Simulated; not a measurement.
All-electron atom: the francium ion Fr+ in [Xe] 4f14 5d10 6s1 6p6 7s1 (not the ground configuration). All-electron calculation, scalar-relativistic Kohn-Sham, SOGGA, spin-polarised, spherical densities, point nucleus; open shells are filled with parallel spins first (spin-orbit coupling, left out, can overturn this in heavy ions). Program: a radial shooting solver on a logarithmic mesh with Libxc functionals.

Local quantities along the radius. ELF = 1/(1 + alpha^2) is the electron localisation function; alpha = (tau - tau_W)/tau_unif compares the Pauli kinetic energy density with that of the uniform gas (summed over spins); 4 pi r^2 rho is in e/bohr; r v_xc is r times the local exchange-correlation potential of spin up (hartree bohr); s = |grad rho|/(2 (3 pi^2)^(1/3) rho^(4/3)) is the reduced gradient. tau is taken from the large components.

r (bohr)	ELF	alpha	4 pi r^2 rho	r v_xc	s
0.0006781	1.000	0.01917	9.697	-0.1144	1.156
0.0009338	1.000	0.02105	15.19	-0.1324	0.9653
0.001286	0.999	0.02389	23.38	-0.1578	0.8271
0.001771	0.999	0.02835	35.16	-0.1915	0.7306
0.002439	0.999	0.03564	51.18	-0.2336	0.6684
0.003358	0.998	0.04831	71.26	-0.2840	0.6359
0.004625	0.995	0.07225	93.39	-0.3406	0.6310
0.006369	0.985	0.1224	112.9	-0.3991	0.6531
0.008771	0.946	0.2401	123.1	-0.4525	0.6983
0.01208	0.778	0.5341	120.1	-0.4926	0.7390
0.01663	0.444	1.119	110.5	-0.5206	0.6739
0.02291	0.345	1.379	113.7	-0.5738	0.4252
0.03155	0.573	0.8635	141.6	-0.7080	0.2805
0.04344	0.742	0.5890	167.4	-0.8440	0.3584
0.05983	0.583	0.8449	152.7	-0.8970	0.4737
0.08239	0.350	1.362	132.3	-0.9246	0.3272
0.1126	0.605	0.8088	154.3	-1.124	0.2168
0.155	0.666	0.7074	143.6	-1.225	0.4118
0.2135	0.299	1.530	95.70	-1.137	0.3593
0.294	0.613	0.7949	108.7	-1.390	0.1742
0.4048	0.669	0.7033	89.55	-1.460	0.4369
0.5575	0.319	1.460	42.58	-1.228	0.5129
0.7678	0.602	0.8126	31.52	-1.300	0.3527
1.057	0.567	0.8745	19.01	-1.235	0.6129
1.456	0.327	1.435	8.611	-1.079	0.6485
2.005	0.597	0.8217	5.026	-1.063	0.6733
2.761	0.489	1.022	2.125	-0.8998	1.147
3.803	0.296	1.542	0.6527	-0.7235	1.512
5.237	0.823	0.4641	0.2162	-0.5735	2.173
7.212	0.987	0.1139	0.03856	-0.4298	5.187
9.932	0.999	0.03759	0.001963	-0.2198	19.32

On this mesh the ELF has minima near r = 0.023, 0.082, 0.21, 0.56, 1.5, 3.8 bohr, which separate the shells, and maxima near 0.043 (0.74), 0.13 (0.70), 0.34 (0.72), 0.90 (0.67), 2.4 (0.63).

The calculation behind this needed 0.47 s (wall time) on one thread (processor not recorded).
